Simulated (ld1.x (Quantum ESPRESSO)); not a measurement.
europium: ultrasoft pseudisation with PBE, scalar-relativistic reference atom.

* Element: Eu (Z = 63)
* Generator: ld1.x (Quantum ESPRESSO) 7.5
* Type: ultrasoft
* Functional: PBE
* Relativity: scalar-relativistic
* Frozen core: [Kr] 4d10 5s2
* Valence charge: 15
* Reference configuration: 4f6 5p6 5d0 6s0 6p0 (charge +3)
* Partial waves: 6s (bound, empty): rcut 2.20, rcutus 2.45 bohr; 6s channel at -0.85 Ry: rcut 2.20, rcutus 2.45 bohr; 5p (bound): rcut 2.30, rcutus 2.65 bohr; 6p (bound, empty): rcut 2.30, rcutus 2.65 bohr; 5d (bound, empty): rcut 1.70, rcutus 2.00 bohr; 5d channel at -0.15 Ry: rcut 1.70, rcutus 2.00 bohr; 4f (bound): rcut 1.05, rcutus 1.35 bohr; 4f channel at -0.55 Ry: rcut 1.05, rcutus 1.35 bohr
* Local potential: all-electron potential smoothed inside 2.20 bohr (lloc = -2)
* Core correction: a·sin(br)/r model core, default radius (core density twice the valence density)
* Augmentation charge: built from norm-conserving waves at rcut, not smoothed further

All-electron outer shells of the reference configuration (PBE, scalar-relativistic, ld1.x):

| shell | level (eV) | outermost node (bohr) | outermost maximum (bohr) |
| --- | --- | --- | --- |
| 4d | -166.40 | 0.27 | 0.57 |
| 5s | -72.88 | 0.67 | 1.21 |
| 5p | -50.93 | 0.72 | 1.38 |
| 4f | -33.10 | – | 0.59 |
| 5d | -24.58 | 0.81 | 1.83 |
| 6s | -22.24 | 1.59 | 2.91 |
| 6p | -16.99 | 1.84 | 3.43 |

(1) Is the overlap operator S = 1 + Σ q|β⟩⟨β| positive definite (Bessel basis up to 400 Ry)?

## Answers

(1) No: its lowest eigenvalue is -0.447, in the d channel, so the generalised eigenproblem breaks down once the basis is large enough.

Test run stopped at test 2 of 7 (negative rho), 1 before it not solved. Not counted: 4f7 5p6 5d0 6s2 6p0 (solver errors, printed error -1864 eV).

A Bessel basis up to 400 Ry misses an occupied level by 0.68 Ry, so cutoffs and ghosts were not judged. Its overlap operator is not positive definite in a basis up to 400 Ry (lowest eigenvalue s -0.06, d -0.45), so the file is unfit for use: the generalised eigenproblem breaks down once the basis is large enough, and its test numbers describe a broken file.

The run behind this took 2.1 s of wall time on one thread (processor not recorded).
